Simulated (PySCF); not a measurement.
Members of one series of related molecules.

All values: PBE0/pcSseg-1 (PySCF) at GFN2-xTB geometries, gas phase, one conformer each.

(1) Rank by dipole moment, lowest first.
A. `[CH3:1][CH:2]([CH3:3])[C@H:4]1[CH2:5][O:6][C:7](=[O:8])[C:9](=[O:10])[O:11]1` with C1–C2–C4–C5 -55°, C2–C4–C5–O6 -176°, C4–C5–O6–C7 -43°, C5–O6–C7–O8 177°, O6–C7–C9–O10 -150°
B. `[CH2:1]=[CH:2][C@@H:3]1[O:4][C:5](=[O:6])[C:7](=[O:8])[O:9][C@H:10]1[CH:11]=[CH2:12]` with C1–C2–C3–O4 133°, O9–C10–C11–C12 7°, C2–C3–O4–C5 -85°, C3–O4–C5–O6 -175°, O4–C5–C7–O8 149°, C5–C7–O9–C10 4°
C. `[CH2:1]=[CH:2][C@@H:3]1[O:4][C:5](=[O:6])[C:7](=[O:8])[O:9][C@@H:10]1[CH3:11]` with C1–C2–C3–O4 12°, C2–C3–O4–C5 -78°, C3–O4–C5–O6 -179°, O4–C5–C7–O8 150°, C5–C7–O9–C10 8°
D. `[O:1]=[C:2]1[O:3][CH2:4][C@@H:5]([C:6]([F:7])([F:8])[F:9])[O:10][C:11]1=[O:12]` with O1–C2–O3–C4 -177°, C2–O3–C4–C5 42°, O3–C4–C5–C6 179°, C4–C5–O10–C11 37°

## Answers

(1) D (4.26 D), B (6.11 D), C (6.44 D), A (6.79 D).

All values together:

```json
{"SMILES": "C=C[C@H]1COC(=O)C(=O)O1", "change": "parent", "formula": "C6H6O4", "μ (D)": "6.13", "HOMO (eV)": "-8.13", "LUMO (eV)": "-1.88", "lowest IAO charge (e)": "-0.382 (O)", "highest IAO charge (e)": "+0.458 (C)", "lowest Hirshfeld charge (e)": "-0.230 (O)", "highest Hirshfeld charge (e)": "+0.196 (C)"}
{"SMILES": "O=C1OC[C@@H](C(F)(F)F)OC1=O", "change": "vinyl replaced by CF3", "formula": "C5H3F3O4", "μ (D)": "4.26", "HOMO (eV)": "-8.75", "LUMO (eV)": "-2.45", "lowest IAO charge (e)": "-0.366 (O)", "highest IAO charge (e)": "+0.815 (C)", "lowest Hirshfeld charge (e)": "-0.216 (O)", "highest Hirshfeld charge (e)": "+0.263 (C)"}
{"SMILES": "CC(C)[C@H]1COC(=O)C(=O)O1", "change": "vinyl replaced by iPr", "formula": "C7H10O4", "μ (D)": "6.79", "HOMO (eV)": "-8.15", "LUMO (eV)": "-1.87", "lowest IAO charge (e)": "-0.426 (C)", "highest IAO charge (e)": "+0.456 (C)", "lowest Hirshfeld charge (e)": "-0.233 (O)", "highest Hirshfeld charge (e)": "+0.195 (C)"}
{"SMILES": "C=C[C@@H]1OC(=O)C(=O)O[C@H]1C=C", "change": "H replaced by vinyl", "formula": "C8H8O4", "μ (D)": "6.11", "HOMO (eV)": "-7.99", "LUMO (eV)": "-1.80", "lowest IAO charge (e)": "-0.385 (O)", "highest IAO charge (e)": "+0.460 (C)", "lowest Hirshfeld charge (e)": "-0.232 (O)", "highest Hirshfeld charge (e)": "+0.194 (C)"}
{"SMILES": "O=C1OCCOC1=O", "change": "vinyl replaced by H", "formula": "C4H4O4", "μ (D)": "6.26", "HOMO (eV)": "-8.29", "LUMO (eV)": "-1.99", "lowest IAO charge (e)": "-0.378 (O)", "highest IAO charge (e)": "+0.455 (C)", "lowest Hirshfeld charge (e)": "-0.227 (O)", "highest Hirshfeld charge (e)": "+0.195 (C)"}
{"SMILES": "CC[C@@H]1COC(=O)C(=O)O1", "change": "vinyl replaced by C2H5", "formula": "C6H8O4", "μ (D)": "6.52", "HOMO (eV)": "-8.17", "LUMO (eV)": "-1.86", "lowest IAO charge (e)": "-0.422 (C)", "highest IAO charge (e)": "+0.454 (C)", "lowest Hirshfeld charge (e)": "-0.232 (O)", "highest Hirshfeld charge (e)": "+0.196 (C)"}
{"SMILES": "C=C[C@@H]1OC(=O)C(=O)O[C@H]1OC", "change": "H replaced by OCH3", "formula": "C7H8O5", "μ (D)": "6.41", "HOMO (eV)": "-8.05", "LUMO (eV)": "-1.79", "lowest IAO charge (e)": "-0.384 (O)", "highest IAO charge (e)": "+0.465 (C)", "lowest Hirshfeld charge (e)": "-0.231 (O)", "highest Hirshfeld charge (e)": "+0.195 (C)"}
{"SMILES": "C=C[C@@H]1OC(=O)C(=O)O[C@@H]1C", "change": "H replaced by CH3", "formula": "C7H8O4", "μ (D)": "6.44", "HOMO (eV)": "-8.05", "LUMO (eV)": "-1.79", "lowest IAO charge (e)": "-0.428 (C)", "highest IAO charge (e)": "+0.459 (C)", "lowest Hirshfeld charge (e)": "-0.233 (O)", "highest Hirshfeld charge (e)": "+0.195 (C)"}
{"SMILES": "C[C@@H]1COC(=O)C(=O)O1", "change": "vinyl replaced by CH3", "formula": "C5H6O4", "μ (D)": "6.59", "HOMO (eV)": "-8.20", "LUMO (eV)": "-1.91", "lowest IAO charge (e)": "-0.428 (C)", "highest IAO charge (e)": "+0.456 (C)", "lowest Hirshfeld charge (e)": "-0.231 (O)", "highest Hirshfeld charge (e)": "+0.195 (C)"}
{"SMILES": "CO[C@@H]1COC(=O)C(=O)O1", "change": "vinyl replaced by OCH3", "formula": "C5H6O5", "μ (D)": "6.39", "HOMO (eV)": "-8.19", "LUMO (eV)": "-1.88", "lowest IAO charge (e)": "-0.382 (O)", "highest IAO charge (e)": "+0.463 (C)", "lowest Hirshfeld charge (e)": "-0.228 (O)", "highest Hirshfeld charge (e)": "+0.196 (C)"}
```

Conformers: `[CH2:1]=[CH:2][C@H:3]1[CH2:4][O:5][C:6](=[O:7])[C:8](=[O:9])[O:10]1` with C1–C2–C3–C4 -114°, C2–C3–C4–O5 59°, C3–C4–O5–C6 38°, C4–O5–C6–O7 -173°, O5–C6–C8–O9 149°; `[O:1]=[C:2]1[O:3][CH2:4][C@@H:5]([C:6]([F:7])([F:8])[F:9])[O:10][C:11]1=[O:12]` with O1–C2–O3–C4 -177°, C2–O3–C4–C5 42°, O3–C4–C5–C6 179°, C4–C5–O10–C11 37°; `[CH3:1][CH:2]([CH3:3])[C@H:4]1[CH2:5][O:6][C:7](=[O:8])[C:9](=[O:10])[O:11]1` with C1–C2–C4–C5 -55°, C2–C4–C5–O6 -176°, C4–C5–O6–C7 -43°, C5–O6–C7–O8 177°, O6–C7–C9–O10 -150°; `[CH2:1]=[CH:2][C@@H:3]1[O:4][C:5](=[O:6])[C:7](=[O:8])[O:9][C@H:10]1[CH:11]=[CH2:12]` with C1–C2–C3–O4 133°, O9–C10–C11–C12 7°, C2–C3–O4–C5 -85°, C3–O4–C5–O6 -175°, O4–C5–C7–O8 149°, C5–C7–O9–C10 4°; `[O:1]=[C:2]1[O:3][CH2:4][CH2:5][O:6][C:7]1=[O:8]` with O1–C2–O3–C4 176°, C2–O3–C4–C5 -40°, O3–C4–C5–O6 64°, C4–C5–O6–C7 -40°; `[CH3:1][CH2:2][C@@H:3]1[CH2:4][O:5][C:6](=[O:7])[C:8](=[O:9])[O:10]1` with C1–C2–C3–C4 -68°, C2–C3–C4–O5 -59°, C3–C4–O5–C6 -39°, C4–O5–C6–O7 175°, O5–C6–C8–O9 -150°; `[CH2:1]=[CH:2][C@@H:3]1[O:4][C:5](=[O:6])[C:7](=[O:8])[O:9][C@H:10]1[O:11][CH3:12]` with C1–C2–C3–O4 128°, O9–C10–O11–C12 -66°, C2–C3–O4–C5 -88°, C3–O4–C5–O6 -175°, O4–C5–C7–O8 149°, C5–C7–O9–C10 3°; `[CH2:1]=[CH:2][C@@H:3]1[O:4][C:5](=[O:6])[C:7](=[O:8])[O:9][C@@H:10]1[CH3:11]` with C1–C2–C3–O4 12°, C2–C3–O4–C5 -78°, C3–O4–C5–O6 -179°, O4–C5–C7–O8 150°, C5–C7–O9–C10 8°; `[CH3:1][C@@H:2]1[CH2:3][O:4][C:5](=[O:6])[C:7](=[O:8])[O:9]1` with C1–C2–C3–O4 178°, C2–C3–O4–C5 41°, C3–O4–C5–O6 -176°, O4–C5–C7–O8 150°; `[CH3:1][O:2][C@@H:3]1[CH2:4][O:5][C:6](=[O:7])[C:8](=[O:9])[O:10]1` with C1–O2–C3–C4 -175°, O2–C3–C4–O5 -58°, C3–C4–O5–C6 -34°, C4–O5–C6–O7 172°, O5–C6–C8–O9 -149°.

Q: Give the shifts from the parent, `C=C[C@H]1COC(=O)C(=O)O1`.

A: 
| SMILES | change in μ (D) | change in HOMO (eV) | change in LUMO (eV) |
| --- | --- | --- | --- |
| O=C1OC[C@@H](C(F)(F)F)OC1=O | -1.87 | -0.62 | -0.57 |
| CC(C)[C@H]1COC(=O)C(=O)O1 | +0.66 | -0.02 | +0.01 |
| C=C[C@@H]1OC(=O)C(=O)O[C@H]1C=C | -0.02 | +0.14 | +0.08 |
| O=C1OCCOC1=O | +0.13 | -0.16 | -0.11 |
| CC[C@@H]1COC(=O)C(=O)O1 | +0.39 | -0.04 | +0.02 |
| C=C[C@@H]1OC(=O)C(=O)O[C@H]1OC | +0.28 | +0.08 | +0.09 |
| C=C[C@@H]1OC(=O)C(=O)O[C@@H]1C | +0.31 | +0.08 | +0.09 |
| C[C@@H]1COC(=O)C(=O)O1 | +0.46 | -0.07 | -0.03 |
| CO[C@@H]1COC(=O)C(=O)O1 | +0.26 | -0.06 | 0.00 |

Run times: 10 timed runs behind this (PBE0/pcSseg-1 NMR shielding; inputs of 12 to 21 atoms) took 20 s to 1.9 min of wall time each (median 51 s), on one thread of Arm Neoverse V1 or Intel Xeon Platinum 8488C (where recorded). Some hosts were shared, so the times are rough.
